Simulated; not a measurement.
Reactions of CH9GaSi2, SMILES `[SiH3][SiH2][CH2][GaH2]`.

Calculated with an electronic-structure code (gas phase, PBE0-D4/def2-TZVP geometries, no zero-point term in ΔE). CCSD(T)/CBS is the MP2 limit (def2-TZVPP, def2-QZVPP) plus CCSD(T) − MP2 in def2-TZVPP, frozen cores. This one scheme is used for every species, atoms too. DFT in def2-TZVPP. Open shells (•) are unrestricted, without spin–orbit coupling. Spin–orbit coupling would lower the free atoms: a little for C, Si; clearly for Ga. Elements past krypton have def2 core potentials. For Ga, Ge, Sn, Te outer-core shells are correlated without core-valence functions, so the limit isn't a true one: a few kJ/mol of doubt a bond, and 10 to 20 or more in all where bonds break to atoms. Scalar relativity is left out up to krypton. Each species was taken in one conformer, which may not be the lowest. Close contacts that the SMILES don't draw, and that count in the energies: Ga···O 2.24 Å in `O[SiH2][CH2][GaH2]`; Ga···Cl 2.78 Å in `Cl[SiH2][CH2][GaH2]`.

```json
{"reaction": "`[SiH3][SiH2][CH2][GaH2]` + `C#C[SiH2]S` → `C#C[SiH2]S[SiH3]` + `[SiH3][CH2][GaH2]`", "CCSD(T)/CBS(def2) (kJ/mol)": "-63"}
{"reaction": "`[SiH3][SiH2][CH2][GaH2]` + H₂Te → `[SiH3][SiH2]C[TeH]` + `[GaH3]`", "CCSD(T)/CBS(def2) (kJ/mol)": "36"}
{"reaction": "`[SiH3][SiH2][CH2][GaH2]` → C• + Ga• + 9 H• + 2 Si•", "CCSD(T)/CBS(def2) (kJ/mol)": "3883"}
{"reaction": "`[SiH3][SiH2][CH2][GaH2]` + `C=N[SiH2]N` → `C=N[SiH](N)[SiH3]` + `[SiH3][CH2][GaH2]`", "CCSD(T)/CBS(def2) (kJ/mol)": "7"}
{"reaction": "`[SiH3][SiH2][CH2][GaH2]` + `[NH2][GeH3]` → `[SiH3][SiH2][NH][GeH3]` + `[CH3][GaH2]`", "CCSD(T)/CBS(def2) (kJ/mol)": "?"}
{"reaction": "`[SiH3][SiH2][CH2][GaH2]` + H₂O → `O[SiH2][CH2][GaH2]` + SiH₄", "CCSD(T)/CBS(def2) (kJ/mol)": "-114"}
{"reaction": "`[SiH3][SiH2][CH2][GaH2]` + H₂ → `[SiH3][CH2][GaH2]` + SiH₄", "CCSD(T)/CBS(def2) (kJ/mol)": "-18"}
{"reaction": "`[SiH3][SiH2][CH2][GaH2]` + HCl → `Cl[SiH2][CH2][GaH2]` + SiH₄", "CCSD(T)/CBS(def2) (kJ/mol)": "-112"}
{"reaction": "`[SiH3][SiH2][CH2][GaH2]` + `[SnH4]` → `[SiH3][SiH2][SnH3]` + `[CH3][GaH2]`", "CCSD(T)/CBS(def2) (kJ/mol)": "?"}
{"reaction": "`[SiH3][SiH2][CH2][GaH2]` → `[CH2]` (triplet) + `[SiH3][SiH2][GaH2]`", "CCSD(T)/CBS(def2) (kJ/mol)": "?"}
```

Fill in the missing values. (Estimate.)

The calculation gave: `[SiH3][SiH2][CH2][GaH2]` + `[NH2][GeH3]` → `[SiH3][SiH2][NH][GeH3]` + `[CH3][GaH2]`: -40.0 kJ/mol; `[SiH3][SiH2][CH2][GaH2]` + `[SnH4]` → `[SiH3][SiH2][SnH3]` + `[CH3][GaH2]`: -28.7 kJ/mol; `[SiH3][SiH2][CH2][GaH2]` → `[CH2]` (triplet) + `[SiH3][SiH2][GaH2]`: +455.0 kJ/mol.

Largest T1 diagnostic: 0.014, for `[SiH3][SiH2][GaH2]`.

Wall times of runs on species here (2 to 13 atoms): PBE0-D4/def2-TZVPP single point (22 runs), 0.05 to 5.5 s each on 2 to 4 threads; PBE0-D4/def2-TZVP relaxation (22 runs), 0.15 to 70 s each on 2 to 4 threads, plus one NVIDIA H100 GPU for one of the runs; MP2/def2-QZVPP single point (14 runs), 4.2 to 37 s each on 2 to 4 threads, plus one NVIDIA H100 GPU for one of the runs; CCSD(T)/def2-TZVPP single point (22 runs), 0.1 s to 5.2 min each on 2 to 4 threads, plus one NVIDIA H100 GPU for one of the runs. They ran on various AMD EPYC, Arm Neoverse and Intel Xeon processors (where recorded). Some hosts and some GPUs were shared, and the program was a development build.
